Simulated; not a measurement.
Reactions of `F[SiH](S)S`.

Gas-phase electronic energies from the program, PBE0-D4/def2-TZVP geometries. CBS: MP2 limit from def2 TZ/QZ plus the TZ coupled-cluster correction, frozen cores. This one scheme is used for every species. Functionals use def2-TZVPP. Each species was taken in one conformer, which may not be the lowest.

```tsv
reaction	ωB97X-V (kcal/mol)	ωB97M-V (kcal/mol)	CCSD/CBS(def2) (kcal/mol)
`F[SiH](S)S` → H–F + `S[Si]S`	67.2	62.8	63.7
`F[SiH](S)S` + H₂O → `O[SiH](F)S` + H₂S	-12.8	-12.8	-12.6
`F[SiH](S)S` + H₂ → `S[SiH2]S` + H–F	29.5	30.1	28.4
`F[SiH](S)S` + `F[SiH3]` → `F[SiH2][SiH](F)S` + H₂S	17.2	18.6	18.2
`F[SiH](S)S` + CH₄ → `C[SiH](S)S` + H–F	33.3	33.1	32.6
`F[SiH](S)S` + CH₃SH → `CS[SiH](F)S` + H₂S	-0.9	-1.0	-0.9
```

**Question.** Give the CCSD(T)/CBS values in the same order. (Estimate.)

**Answer.** The program gave: 62.7, -11.8, 28.8, 18.2, 32.0, -1.2 kcal/mol.

Largest T1 diagnostic: 0.015, for `S[Si]S`.

Wall times of runs on species here: PBE0-D4/def2-TZVP vibrational analysis (14 runs), 0.15 s to 4 min each. They ran on 2 to 4 threads of various Arm Neoverse and Intel Xeon processors (where recorded). Some shared hosts; development build.
